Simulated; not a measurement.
Computed with an electronic-structure code on PBE0-D4/def2-TZVP structures; ΔE is electronic, products minus reactants. CBS: MP2 limit from def2 TZ/QZ plus the TZ coupled-cluster correction, frozen cores. This one scheme is used for every species. DFT in def2-TZVPP. Each species was taken in one conformer, which may not be the lowest.

Consider the substitution at a C–N bond: `C=NC(F)[SiH3]` + NH₃ → `NC(F)[SiH3]` + `C=N`.

Is it downhill or uphill in electronic energy at CCSD(T)/CBS, and by how much? (Best estimate.)

The program gave: Uphill: ΔE = +15.7 kJ/mol.

What do these levels give: B97M-V, PBE0-D4, revPBE, RPA@PBE/def2-TZVPP, CCSD/def2-SVP, HF/CBS(def2)? (Best estimate.)

The calculation gave: B97M-V 18.3, PBE0-D4 16.1, revPBE 12.6, RPA@PBE/def2-TZVPP 10.3, CCSD/def2-SVP 8.2, HF/CBS(def2) 8.0 kJ/mol.

Largest T1 diagnostic among the species: 0.013.

The D4 term adds +3.5 kJ/mol with B3LYP and +2.0 kJ/mol with PBE0; it sums over pairs of atoms, weighted by their polarisabilities, and B3LYP, whose exchange is more repulsive, gets the larger term. Leaving LDA and LC-ωPBE aside and taking each functional with its dispersion term where it has one, the values, not all of them listed here, spread over 6.6 kJ/mol, from ωB97X-V to r2SCAN-D4. LDA lies +6.0 kJ/mol from PBE without D4.

B3LYP here is the variant with VWN-RPA as its local correlation; programs differ in this.

Wall-clock times of runs on species here (4 to 11 atoms): PBE0-D4/def2-TZVPP single point (4 runs), 0.46 to 4.2 s each; r2SCAN-D4/def2-TZVPP single point (4 runs), 1.4 to 6.5 s each; B97M-V/def2-TZVPP single point (4 runs), 1.2 to 12 s each; PBE0-D4/def2-TZVP vibrational analysis (4 runs), 7.5 s to 2.5 min each. They ran on 2 to 4 threads of AMD EPYC 7R13 or Arm Neoverse V1 (where recorded). Some hosts were shared, and the program was a development build.
